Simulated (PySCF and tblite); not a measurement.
Values are calculated unless marked as measured or tabulated.
System: C5H7FSi, numbered as in [F:1][SiH2:2][CH:3]1[CH:4]=[CH:5][CH:6]=[CH:7]1.

For the shift of Si2 from C3 to C7: electronic barrier 8.71 kcal/mol, zero-point change -0.08 kcal/mol, thermal and entropy terms at 200 K a further 0.37 kcal/mol (symmetry numbers apart). The minimum is C1, the saddle C1. Level: PBE/pcSseg-1 + D3(BJ), IEF-PCM chloroform on B3LYP-D3(BJ)/def2-SVP stationary points, with GFN2-xTB thermal terms. Rates follow Eyring's equation with the number of equivalent paths and no tunnelling. Run with tblite and PySCF.

How many equivalent paths lead out of the minimum?

2: the symmetry number of the minimum is 1, that of the saddle displaced along its mode 1, and since the end is the start again or its mirror image, the same path run backwards is a second way out.

Work out the rate at 200 K.

ΔG‡ = 9.00 kcal/mol; k_B T/h = 4.2×10¹² s⁻¹; exp(−ΔG‡/RT) = 1.5×10⁻¹⁰; times 2 gives k = 1230 s⁻¹. Wigner's tunnelling factor for the 246i cm⁻¹ mode would be 1.13.

Cost: the run behind this (14 atoms in its input) took 3.9 min of wall time on one thread of Arm Neoverse V1, with a peak memory of 0.65 GiB. The host was shared with other jobs.
